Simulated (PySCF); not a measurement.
Job file and geometry (Å, from GFN2-xTB) of an NMR shielding run on `[SiH2](C)Br`, CH5BrSi, PySCF 2.14.0, density-fitted response routines, GIAO PBE0/pcSseg-1 NMR shielding, non-relativistic, gas phase; density fitting, a coarse starting grid and PySCF grid level 2 are the driver's defaults:

```
$ OMP_NUM_THREADS=1 python probes_run.py task.json out

{"job": {"kind": "nmr", "xc": "PBE0", "basis": "pcSseg-1"}, "charge": 0, "multiplicity": 1}
C     -1.024158     0.072921    -0.052836
Si     0.830029    -0.278478     0.004351
Br     1.868924     1.658188     0.349651
H     -1.372492     0.513194     0.878979
H     -1.271705     0.765992    -0.853991
H     -1.587109    -0.841127    -0.219255
H      1.353579    -0.765274    -1.264445
H      1.211990    -1.116004     1.132981
```

Q: Write the output of this run.

A: 
```
coarse grid: 31288 points
cycle   1  E = -2904.0176705949  dE = -1.183e+00  |g| = 7.292e-01  |ddm| = 2.505e+00
cycle   2  E = -2904.0188028442  dE = -1.132e-03  |g| = 4.315e-01  |ddm| = 5.564e-01
cycle   3  E = -2904.0457824376  dE = -2.698e-02  |g| = 1.316e-01  |ddm| = 3.787e-01
cycle   4  E = -2904.0501240750  dE = -4.342e-03  |g| = 2.182e-02  |ddm| = 1.143e-01
cycle   5  E = -2904.0502012937  dE = -7.722e-05  |g| = 3.185e-03  |ddm| = 1.661e-02
cycle   6  E = -2904.0502042099  dE = -2.916e-06  |g| = 8.283e-04  |ddm| = 4.256e-03
final grid: 63072 points
cycle   7  E = -2904.0501952250  dE =  2.321e-08  |g| = 9.228e-04  |ddm| = 1.879e-03
cycle   8  E = -2904.0501951621  dE =  6.283e-08  |g| = 1.072e-03  |ddm| = 2.141e-03
cycle   9  E = -2904.0501954325  dE = -2.704e-07  |g| = 3.574e-05  |ddm| = 1.157e-03
cycle  10  E = -2904.0501954328  dE = -2.683e-10  |g| = 3.568e-06  |ddm| = 3.286e-05
converged SCF energy = -2904.0501954328

GIAO shielding tensors (ppm)
atom      isotropic    diamagn.    paramagn.     s11        s22        s33       span
  0 C      185.503     253.847     -68.344    174.700    184.059    197.750     23.050
  1 Si     361.439     877.434    -515.995    304.875    377.400    402.042     97.167
  2 Br    2772.255    3124.849    -352.593   2639.052   2783.094   2894.620    255.567
  3 H       30.959      30.311       0.648     26.498     29.234     37.145     10.646
  4 H       30.958      30.302       0.657     26.500     29.227     37.147     10.647
  5 H       31.433      30.166       1.266     26.792     27.615     39.890     13.098
  6 H       26.398      27.975      -1.576     21.664     24.905     32.627     10.964
  7 H       26.397      27.979      -1.582     21.662     24.905     32.625     10.964
```

Relativistic effects, spin–orbit coupling among them, are left out; they matter for Br and for the light atoms bonded to it.

Size and cost of the density-fitted run: 107 basis functions, 9.6 s wall time on 1 thread of an Arm Neoverse V1, shared host; peak memory 0.49 GiB.
